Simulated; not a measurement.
Several settings on one geometry of TaCp2(NCO)2 (C12H10N2O2Ta) (that of the charge 0 doublet, PBE-D4/def2-SVP). The program on 2 threads of AMD EPYC 7R13 on a shared host and a share (18 GiB) of an NVIDIA H100 80GB HBM3; times are rough.

```xyz
27

Ta    0.070    0.012    0.003
C    -1.833   -0.053    1.458
C    -1.005    1.035    1.889
C     0.201    0.461    2.419
C     0.115   -0.949    2.307
C    -1.128   -1.284    1.693
H    -2.855    0.041    1.078
H    -1.259    2.100    1.869
H     1.063    1.020    2.798
H     0.906   -1.658    2.574
H    -1.490   -2.296    1.476
C    -1.818   -0.255   -1.445
C    -0.823   -1.195   -1.873
C     0.269   -0.435   -2.415
C    -0.046    0.943   -2.311
C    -1.325    1.074   -1.691
H    -2.809   -0.512   -1.061
H    -0.898   -2.288   -1.846
H     1.210   -0.847   -2.794
H     0.617    1.770   -2.587
H    -1.849    2.014   -1.481
N     1.415    1.559    0.051
C     2.267    2.419    0.091
O     3.090    3.282    0.129
N     1.673   -1.266   -0.049
C     2.646   -1.985   -0.111
O     3.595   -2.706   -0.169
```

Totals from different functionals, basis sets or treatments of relativity can't be compared as stabilities.

In the def2 sets Ta takes a core potential; there is no spin–orbit coupling. B3LYP takes the VWN-RPA correlation. Correlated methods freeze 16 core orbitals; core or outer-core shells of Ta are correlated, in sets that lack core-valence functions.

The spins typed aren't always the lowest for that charge.

Problem. Give the basis size and estimate the energy, ⟨S²⟩ and time of these runs.

```tsv
run	method	charge	state	further keys
1	UKS B2PLYP/def2-SVP	0	doublet	accuracy: high; forces asked
2	UKS B3LYP/def2-mTZVP	0	doublet	scf: {lower_state_search: off}
3	RKS B97/def2-mTZVPP	-1	singlet	fitting: {mean_field: def2-universal-jkfit}; scf: {omitted_lower_state_checks: [starts]}; forces asked
```

Solution. 
```json
{"run": "1", "functions": "306", "energy (Eh)": "-778.9846", "⟨S²⟩": "0.76", "wall time": "52 s"}
{"run": "2", "functions": "380", "energy (Eh)": "-780.6081", "⟨S²⟩": "0.75", "wall time": "9.1 s"}
{"run": "3", "functions": "410", "energy (Eh)": "-780.4109", "⟨S²⟩": "–", "wall time": "12 s"}
```

The highest occupied level of an anion often lies above zero with these methods, and sets without diffuse functions describe the outer electron poorly.
